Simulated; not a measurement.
Computed with an electronic-structure code on PBE0-D4/def2-TZVP structures; ΔE is electronic, products minus reactants. CCSD(T)/CBS adds triple-zeta CCSD(T) − MP2 to the extrapolated MP2 energy (def2 sets, frozen cores). Functionals use def2-TZVPP. HSE06 is defined as in plane-wave codes. def2 core potentials past Kr. For Mo, V outer-core shells are correlated without core-valence functions, which leaves a few kJ/mol of doubt a bond. Scalar relativity is left out up to krypton. Each species was taken in one conformer, which may not be the lowest.

Reaction (redistribution): `[CH3][V](=[NH])([Cl])[Cl]` + `[CH3][Mo](=[NH])(=[NH])[F]` → `[CH3][V](=[NH])([F])[Cl]` + `[CH3][Mo](=[NH])(=[NH])[Cl]`

`[CH3][V](=[NH])([Cl])[Cl]`:

```xyz
9

C    -0.241   -0.947   -0.806
V     0.103    0.771    0.144
N     0.326    0.269    1.640
Cl    1.919    1.595   -0.663
Cl   -1.690    1.952   -0.003
H     0.629   -1.597   -0.699
H    -0.405   -0.676   -1.853
H    -1.124   -1.424   -0.378
H     0.484    0.056    2.617
```

`[CH3][Mo](=[NH])(=[NH])[F]`:

```xyz
10

C    -0.546   -1.396   -0.118
Mo    0.164    0.480    0.514
N     1.746    0.551   -0.156
N    -0.878    1.588   -0.289
F     0.140    0.659    2.374
H     0.093   -2.165    0.324
H    -0.534   -1.504   -1.203
H    -1.574   -1.506    0.240
H     2.458    0.949   -0.753
H    -1.070    2.344   -0.933
```

`[CH3][V](=[NH])([F])[Cl]`:

```xyz
9

C     0.616    0.250    1.067
V     0.031   -0.195   -0.786
N    -1.548   -0.341   -0.601
F     0.768   -1.706   -1.199
Cl    0.497    1.503   -2.029
H     0.129    1.167    1.399
H     1.702    0.378    1.011
H     0.354   -0.577    1.730
H    -2.550   -0.477   -0.592
```

`[CH3][Mo](=[NH])(=[NH])[Cl]`:

Cartesian coordinates in Å:
```
C 1.055 -0.213 1.077
Mo -0.080 0.146 -0.654
N -1.011 -1.288 -0.832
N -1.090 1.463 -0.210
Cl 1.198 0.597 -2.491
H 0.444 -0.430 1.952
H 1.706 -1.069 0.872
H 1.655 0.681 1.269
H -1.886 -1.791 -0.909
H -1.991 1.903 -0.074
```

**Question.** Is it downhill or uphill in electronic energy at CCSD(T)/CBS, and by how much? (Best estimate.)

**Answer.** The program gave: Downhill: ΔE = -16.7 kJ/mol.

**Question.** What do these levels give: revPBE-D4, BLYP-D4, r2SCAN-D4, r2SCANh-D4, ωB97M-V, PBE-QIDH, HSE06, RPA@PBE/def2-TZVPP, HF/def2-SVP, SCS-MP2/def2-TZVPP, MP2/def2-QZVPP, HF/CBS(def2)? (Estimate.)

**Answer.** Computed: revPBE-D4 -16.9, BLYP-D4 -15.7, r2SCAN-D4 -15.6, r2SCANh-D4 -15.9, ωB97M-V -15.2, PBE-QIDH -12.2, HSE06 -16.3, RPA@PBE/def2-TZVPP -16.5, HF/def2-SVP -14.7, SCS-MP2/def2-TZVPP -7.8, MP2/def2-QZVPP -5.8, HF/CBS(def2) -18.8 kJ/mol.

Largest T1 diagnostic among the species: 0.031, so the coupled-cluster value is less sure than usual.

Leaving LDA and LC-ωPBE aside and taking each functional with its dispersion term where it has one, the values, not all of them listed here, spread over 6.3 kJ/mol, from BHLYP-D4 to B2PLYP. At CCSD(T), def2-SVP lies −4.3 kJ/mol from the extrapolated value and def2-TZVPP −0.5 kJ/mol.

Wall times of runs on species here (9 to 10 atoms): revPBE-D4/def2-TZVPP single point (4 runs), 1.4 to 3.2 s each; LC-wPBE/def2-TZVPP single point (4 runs), 1.8 to 3.7 s each; r2SCAN-D4/def2-TZVPP single point (4 runs), 2.9 to 7.5 s each; B97M-V/def2-TZVPP single point (4 runs), 5 to 14 s each; PBE0-D4/def2-TZVP relaxation (4 runs), 16 to 44 s each; CCSD(T)/def2-TZVPP single point (4 runs), 85 s to 7.5 min each. They ran on 4 threads of various Arm Neoverse and Intel Xeon processors. The hosts were shared, and the program was a development build.
